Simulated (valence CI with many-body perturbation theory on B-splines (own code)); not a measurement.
Values are calculated unless marked as measured or tabulated.
## Pa85+: what the settings do

Level of theory: valence CI with perturbative core correlation (CI+MBPT): four valence electrons over a frozen Dirac-Fock core [He], radial functions for each j: 6 s, 6 p, 5 d, 3 f, 1 g, with the one-electron correlation potential Σ1, the two-electron term Σ2, the three-electron term Σ3, Breit, model QED; selected CI, second order for the rest, scaled by the run's own slope (own B-spline code, finite nucleus).

The last digits are not significant, and no measured levels were compared; by estimate large intervals hold to a few tenths of a per cent, small ones and those within an open d or f shell to about a per cent.

The reference run has the lowest level (2s^2 2p1/2^2) J=0 and an ionisation energy of 30230.9 eV. Its largest variational space holds 7316 state functions.

Levels are named by their leading jj configuration (3d3/2^4 stands for four electrons in 3d with j = 3/2), which in mixed levels can hold well under half, so a name can repeat and another be missing. Letters in brackets count levels of one name in rising energy.

Changed runs:
A. Davidson tolerance 2e-05 → 0.001; three-electron term on → off
B. factor on the speed of light 1 → 100; QED terms on → off
C. three-electron term on → off
D. size limit of the variational space 10000 → 300; second order for the rest on → off (bad on purpose)

Excitation energies of the reference run in Ry, and shifts in cm⁻¹:

```tsv
Level	Reference	A	B	C	D
(2s^2 2p1/2 2p3/2) J=1	277.78	+551	-30482333	+551	+4667
(2s^2 2p1/2 2p3/2) J=2	279.02	+820		+820	+5852
(2s 2p1/2^2 2p3/2) J=2	309.62	+1124		+1124	+8867
(2s 2p1/2^2 2p3/2) J=1	318.27	+2059		+2059	+12865
(2s^2 2p3/2^2) J=2	560.26	+1294		+1294	+3668
(2s^2 2p3/2^2) J=0	566.58	+1747	-61328695	+1747	+2295
(2s 2p1/2 2p3/2^2) J=2 [a]	584.94	+1244	-61868708	+1244	+4515
(2s 2p1/2 2p3/2^2) J=3	588.35	+1596	-62243302	+1596	+3173
(2s 2p1/2 2p3/2^2) J=0	595.38	+1831	-62606266	+1831	+2423
(2s 2p1/2 2p3/2^2) J=1 [a]	597.57	+2348	-62845885	+2348	+8269
(2s 2p1/2 2p3/2^2) J=2 [b]	597.95	+2408		+2408	+7767
(2s 2p1/2 2p3/2^2) J=1 [b]	598.45	+2147	-62244961	+2147	+10192
Ionisation energy (eV)	30230.9	+0.24	-4331.4	+0.24	-0.34
```

A blank means that the level has no clear partner in that run.

Time and hardware: 5 timed runs behind this took 2.2 to 20 s of wall time each (median 5.6 s), on one thread of Arm Neoverse V1. The hosts were shared with other jobs, which can slow a run.
